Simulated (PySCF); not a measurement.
**Ionisation energy along the 15-electron series**

Calculated with PySCF 2.14 and a two-component X2C-1e Hamiltonian (Gaussian nucleus, no Breit or QED terms), each ion in its own even-tempered basis scaled to its charge; GMP2 freezes 1s2 and drops the highest virtual spinors. Values in eV. NIST values: (m) measured, (s) semi-empirical, (t) theoretical.

```tsv
ion	configuration	GHF (spin-free)	GMP2 (spin-free)	GHF (screened spin-orbit)	GMP2 (screened spin-orbit)	NIST
Bh⁹²⁺	[Ne] 3s2 3p3	15112.9	15113.8	14511.9	14512.9	14500 ± 400 (t)
Hs⁹³⁺	[Ne] 3s2 3p3	15455.2	15456.1	14828.3	14829.2	14800 ± 400 (t)
Mt⁹⁴⁺	[Ne] 3s2 3p3	15802.3	15803.1	15148.4	15149.4	15100 ± 400 (t)
```

Between Z = 107 and Z = 109 the GMP2 (screened spin-orbit) value grows as Z to the power 2.32.
